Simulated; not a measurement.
Results at the PBE0-D4/def2-TZVP geometry: HOMO energy (B3LYP/def2-TZVPP) -7.98 eV; HOMO–LUMO gap (B3LYP/def2-TZVPP) 7.48 eV; HOMO energy (PBE/def2-TZVPP) -6.90 eV.

Each molecule was computed in one conformer, which needn't be the lowest.

Task: Which molecule gave them?
A. `C=C(C)BC`
B. `ClC[SiH2]Br`
C. `C[SiH](Cl)Br`
D. `CC1C=C1F`

Result: B. The others give `C[SiH](Cl)Br`: -8.24, 8.12, -7.20; `C=C(C)BC`: -7.50, 5.82, -6.67; `CC1C=C1F`: -7.04, 7.27, -6.04.

B3LYP here is the variant with VWN-RPA as its local correlation; programs differ in this.

Wall times of runs on species here: PBE0-D4/def2-TZVP vibrational analysis (2 runs), 94 s to 2.9 min each. They ran on 2 to 4 threads of Arm Neoverse V1 or Intel Xeon Platinum 8488C. Shared hosts; development build.
